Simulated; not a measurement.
Reactions of `[Li][O][Si](C)(C)C`.

Computed with an electronic-structure code on PBE0-D4/def2-TZVP structures; ΔE is electronic, products minus reactants. CBS: MP2 limit from def2 TZ/QZ plus the TZ coupled-cluster correction, frozen cores. This one scheme is used for every species. DFT in def2-TZVPP. For Li outer-core shells are correlated without core-valence functions, which leaves a few kJ/mol of doubt a bond. One conformer a species, not always the lowest.

```
                                                      reaction  CCSD(T)/def2-SVP (kcal/mol)  PBE0-D4 (kcal/mol)  B97M-V (kcal/mol)  revPBE-D4 (kcal/mol)
`[Li][O][Si](C)(C)C` + `CBCl` → `C[Si](C)(C)CBCl` + `[Li][OH]`                         30.5                26.2               29.6                  24.5
    `[Li][O][Si](C)(C)C` + CH₃OH → `[Li][O]C` + `C[Si](C)(C)O`                          8.0                 6.9                6.8                   6.3
                  `[Li][O][Si](C)(C)C` → `[Li][O]C` + `C[Si]C`                        102.4               110.9              111.0                 105.2
          `[Li][O][Si](C)(C)C` + H₂ → `[LiH]` + `C[Si](C)(C)O`                         40.8                36.7               31.9                  38.0
```

(1) Give the CCSD(T)/CBS values in the same order. (Estimate.)

Largest T1 diagnostic: 0.013, for `[Li][O]C`.

## Answers

(1) The calculation gave: 28.1, 8.6, 112.6, 40.0 kcal/mol.

Wall-clock times of runs on species here (2 to 19 atoms): CCSD(T)/def2-SVP single point (10 runs), 0.1 to 20 s each on 2 to 3 threads, plus one NVIDIA H100 GPU for 2 of the runs; PBE0-D4/def2-TZVP vibrational analysis (9 runs), 0.15 s to 3.7 min each on 2 threads, plus one NVIDIA H100 GPU for 2 of the runs. The processor was AMD EPYC 7R13 (where recorded). Some hosts and some GPUs were shared, so the times are rough. The program was a development build.
